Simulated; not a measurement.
Reactions of `B[SiH2]O`.

Isolated molecules relaxed with PBE0-D4/def2-TZVP; ΔE leaves out vibrations. CCSD(T)/CBS adds triple-zeta CCSD(T) − MP2 to the extrapolated MP2 energy (def2 sets, frozen cores). This one scheme is used for every species. DFT in def2-TZVPP. def2 core potentials past Kr. For Br, Ge, Mg, Te outer-core shells are correlated without core-valence functions, which leaves a few kJ/mol of doubt a bond. Scalar relativity is left out up to krypton. One conformer a species, not always the lowest.

```tsv
reaction	CCSD(T)/CBS(def2) (eV)
`B[SiH2]O` + H–F → `O[SiH2]F` + BH₃	?
`B[SiH2]O` + `OC(F)O[SiH2]F` → `O[SiH2]OC(O)F` + `B[SiH2]F`	?
`B[SiH2]O` + `N[CH](O)[GeH3]` → `B[SiH2]C(N)O` + `[OH][GeH3]`	0.59
`B[SiH2]O` + `C[O][Mg][Br]` → `B[SiH](O)OC` + `[MgH][Br]`	0.08
`B[SiH2]O` + `C=C(F)[NH][AlH2]` → `C=C(F)[SiH2]O` + `B[NH][AlH2]`	-1.87
`B[SiH2]O` + `C[SiH](O)F` → `C[SiH](F)O[SiH2]O` + BH₃	-1.62
`B[SiH2]O` + `C=C(N)CF` → `B[SiH2]CF` + `C=C(N)O`	?
`B[SiH2]O` + `BO` → `BO[SiH2]B` + H₂O	-0.02
`B[SiH2]O` + `N[SiH3]` → `B[SiH2]N[SiH3]` + H₂O	0.25
`B[SiH2]O` + `CNC[TeH]` → `BNC[TeH]` + `C[SiH2]O`	-2.70
```

Fill in the missing values. (Estimate.)

Computed: `B[SiH2]O` + H–F → `O[SiH2]F` + BH₃: -1.83 eV; `B[SiH2]O` + `OC(F)O[SiH2]F` → `O[SiH2]OC(O)F` + `B[SiH2]F`: -0.07 eV; `B[SiH2]O` + `C=C(N)CF` → `B[SiH2]CF` + `C=C(N)O`: +1.42 eV.

Largest T1 diagnostic: 0.014, for `BO`.

Wall times of runs on species here: CCSD(T)/def2-TZVPP single point (29 runs), 0.25 s to 5.9 min each. They ran on 2 to 4 threads of various AMD EPYC, Arm Neoverse and Intel Xeon processors (where recorded), plus one NVIDIA H100 GPU for one of the runs. Some shared hosts and GPUs; development build.
